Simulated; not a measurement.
A set of 12 reactions (substitution), with CCSD(T)/CBS values in kJ/mol:

```tsv
reaction	ΔE
`CCCCSC` + `CC(N)F` → `CNC(C)F` + `CCCSC`	30.0
`ClC(Cl)(Cl)Br` + HBr → `ClC(Cl)(Br)Br` + HCl	-5.5
`C[SiH2]S[SiH2]Cl` + `[F][GaH][SeH]` → `C[Se][GaH][F]` + `[SiH3]S[SiH2]Cl`	49.3
`CN[SiH2]CN` + `[AlH2][SH]` → `NC[S][AlH2]` + `CN[SiH3]`	45.5
`CC(I)CF` + HI → `CC(I)CI` + H–F	-59.8
`B[Si](C)(F)S` + `[SH][Sn][SH]` → `C[S][Sn][SH]` + `B[SiH](F)S`	65.3
`CC[Si]CC` + `[OH][SbH][SiH3]` → `CC[O][SbH][SiH3]` + `CC[SiH]`	71.1
`BCN(B)C` + `OBS` → `BCSBO` + `BNC`	-46.5
`CCCCSC` + `BO` → `BOCCC` + `CSC`	40.7
`C=CCS` + `C=N` → `C=CN=C` + CH₃SH	-1.8
`C=[CH][GeH2][CH2]F` + `C=C(N)S` → `C=CNC(=C)S` + `F[CH2][GeH3]`	28.1
`C[SiH2][GaH][Cl]` + `OB(O)F` → `COB(O)F` + `[SiH3][GaH][Cl]`	93.8
```

Isolated molecules relaxed with PBE0-D4/def2-TZVP; ΔE leaves out vibrations. CCSD(T)/CBS is the MP2 limit (def2-TZVPP, def2-QZVPP) plus CCSD(T) − MP2 in def2-TZVPP, frozen cores. This one scheme is used for every species. Functionals use def2-TZVPP. B3LYP here is the variant with VWN-RPA as its local correlation; programs differ in this. def2 core potentials past Kr. For Br, Ga, Ge, I, Sb, Se, Sn outer-core shells are correlated without core-valence functions, which leaves a few kJ/mol of doubt a bond. Scalar relativity is left out up to krypton. Each species was taken in one conformer, which may not be the lowest. Close contacts that the SMILES don't draw, and that count in the energies: S···B 2.10 Å in `B[Si](C)(F)S`; S···B 2.08 Å in `B[SiH](F)S`; S···B 2.14 Å in `BCSBO`.

Problem. Give the mean, mean absolute and largest difference (level minus CCSD(T)/CBS, kJ/mol) for: ωB97X-V, B2PLYP, PBE, r2SCAN, PBE0, B3LYP, HF/def2-TZVPP, CCSD/def2-TZVPP, CCSD(T)/def2-TZVPP, HF/def2-QZVPP, MP2/def2-QZVPP, SCS-MP2/def2-QZVPP, HF/CBS(def2), CCSD/CBS(def2). (Estimate.)

Solution. Computed: 
```
             level  mean  mean absolute  largest
           ωB97X-V   0.6            6.3     28.5
            B2PLYP  -1.5            5.6     18.6
               PBE  -3.9            8.0     20.7
            r2SCAN  -1.4            6.7     22.4
              PBE0  -1.4            6.4     21.3
             B3LYP  -2.4            9.6     30.7
     HF/def2-TZVPP   1.9           13.4     44.9
   CCSD/def2-TZVPP   1.9            4.3     17.8
CCSD(T)/def2-TZVPP   0.5            2.4     11.5
     HF/def2-QZVPP   1.8           13.6     44.4
    MP2/def2-QZVPP  -0.6            4.1    -14.5
SCS-MP2/def2-QZVPP  -0.9            1.3      2.5
      HF/CBS(def2)   1.8           13.6     44.3
    CCSD/CBS(def2)   1.4            2.3      7.1
```

The largest T1 diagnostic in the set is 0.016, for `[SH][Sn][SH]` (customary mark 0.02).

CCSD(T)/CBS is a level of theory with its own doubt, and the functionals carry their triple-zeta basis error, so these figures describe this set and don't rank the functionals.

Wall-clock times of runs on species here (2 to 18 atoms): PBE0-D4/def2-TZVPP single point (47 runs), 0.15 to 6 s each on 2 to 4 threads, plus one NVIDIA H100 GPU for 3 of the runs; CCSD(T)/def2-QZVPP single point (12 runs), 0.75 to 59 s each on 2 to 4 threads, plus one NVIDIA H100 GPU for 4 of the runs; PBE0-D4/def2-TZVP relaxation (47 runs), 0.65 s to 2.1 min each on 2 to 4 threads, plus one NVIDIA H100 GPU for 4 of the runs; PBE0-D4/def2-TZVP vibrational analysis (33 runs), 1.2 s to 4.7 min each on 2 to 4 threads, plus one NVIDIA H100 GPU for one of the runs. They ran on various AMD EPYC, Arm Neoverse and Intel Xeon processors (where recorded). Some hosts and some GPUs were shared, so the times are rough. The program was a development build.
